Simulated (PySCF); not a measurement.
BF3 (SMILES FB(F)F), singlet, at a GFN2-xTB geometry; DF-MP2/cc-pVDZ run with PySCF.

A correct input:

The PySCF input:
```python
from pyscf import gto, scf, mp

mol = gto.M(
    atom='''
B    -0.000000    0.000000   -0.000000
F    -0.006598    1.300362   -0.000881
F     1.129442   -0.644465    0.003252
F    -1.122844   -0.655897   -0.002371
''',
    basis='cc-pvdz',
    charge=0,
    spin=0,
    verbose=4,
)

mf = scf.RHF(mol)
mf = mf.density_fit(auxbasis='def2-universal-jkfit')
mf.kernel()

pt = mp.MP2(mf, frozen=4)
pt.kernel()
print('E(MP2) = %.10f' % pt.e_tot)
```

It converges to -323.83659 Eh.

Edit:
```diff
-pt = mp.MP2(mf, frozen=4)
+pt = mp.MP2(mf)
 pt.kernel()
```

Task: What does the program do after this edit?

Result: frozen was left out, so core electrons are correlated in a valence basis. The run ends without an error, but with the wrong result: -323.84524 Eh against -323.83659 Eh for the correct input (-5.43 kcal/mol). Signs: MP2 correlation energy -0.6444 Eh in place of -0.6357 Eh.

Edit:
```diff
 pt.kernel()
-print('E(MP2) = %.10f' % pt.e_tot)
+print('E(MP2) = %.10f' % pt.e_corr)
```

Task: Predict the outcome of the edited job.

Result: pt.e_corr was printed as the total energy. The run ends without an error and prints the correlation energy, -0.63573 Eh, under the name of the total, which is -323.83659 Eh.

Edit:
```diff
-pt = mp.MP2(mf, frozen=4)
+pt = mf.MP2(frozen=4)
 pt.kernel()
```

Task: Predict the outcome of the edited job.

Result: frozen was passed through mf.MP2(...) on a density-fitted mean field. The run ends without an error, but with the wrong result: -323.84524 Eh against -323.83659 Eh for the correct input (-5.43 kcal/mol). Signs: MP2 correlation energy -0.6444 Eh in place of -0.6357 Eh.

Edit:
```diff
-pt = mp.MP2(mf, frozen=4)
+pt = mp.MP2(mf)
 pt.kernel()
+pt.frozen = 4
 print('E(MP2) = %.10f' % pt.e_tot)
```

Task: What happens when this is run?

Result: frozen was set behind kernel(). The run ends without an error, but with the wrong result: -323.84524 Eh against -323.83659 Eh for the correct input (-5.43 kcal/mol). Signs: MP2 correlation energy -0.6444 Eh in place of -0.6357 Eh.
